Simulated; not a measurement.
Frontier orbitals of `COB(N)S`.

The species carries charge 0 and has multiplicity 1. The structure was optimised at the PBE0-D4/def2-TZVP level. It is one conformer, not always the lowest. Basis def2-TZVPP.

Orbital energies of one run (eV). Highest occupied ones, from the top: -5.93, -6.55, -7.32, -8.28, -8.51, -9.88, -10.86, -11.35, -11.94, -12.67, -13.36, -17.27, -18.00, -21.32. Empty: -0.42, 0.30, 0.39, 0.65, 1.27, 1.79.

Q: Which functional gave them?
A. LDA (SPW92)
B. B3LYP
C. CAM-B3LYP
D. BHLYP

A: A. HOMO energies: LDA (SPW92) -5.93, BHLYP -8.21, CAM-B3LYP -8.42, B3LYP -6.82 eV.

B3LYP here is the variant with VWN-RPA as its local correlation; programs differ in this.

Wall times of runs on this molecule (11 atoms): PBE0-D4/def2-TZVPP single point, 2.9 s; PBE0-D4/def2-TZVP vibrational analysis, 2.3 min. They ran on 4 threads of Arm Neoverse V1. The hosts were shared, and the program was a development build.
